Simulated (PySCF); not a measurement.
# Finite-field polarisability of Si⁺ (silicon, charge +1)

[Ne] 3s2 3p1, 2P determinant. Calculation: PySCF 2.14, in aug-cc-pV(Q+d)Z (7s6p5d3f2g, 89 functions); no relativity, point nucleus. Frozen: [Ne]. Energy changes in a uniform field (μhartree):

| axis | F (au) | HF | MP2 | CCSD | CCSD(T) |
| --- | --- | --- | --- | --- | --- |
| x | 0.0032 | -98.085 | -95.523 | -94.238 | -94.191 |
| x | 0.0064 | -392.414 | -382.178 | -377.035 | -376.845 |
| y | 0.0031 | -97.854 | -95.659 | -93.840 | -93.818 |
| y | 0.0062 | -391.704 | -382.921 | -375.643 | -375.553 |

By symmetry the remaining axis equals x.

(1) Derive α along x at CCSD(T) from the two fields.

(2) And the mean polarisability at each level?

Answers

(1) With ΔE = −αF²/2 − γF⁴/24, α = −(16 ΔE(F) − ΔE(2F))/(6F²) = 18.40 bohr³.

(2) The components xx, yy, zz at CCSD(T) are 18.40, 19.52, 18.40, the third axis being equal by symmetry to one of the two computed. Means: HF 19.56, MP2 19.07, CCSD 18.78, CCSD(T) 18.77 bohr³.
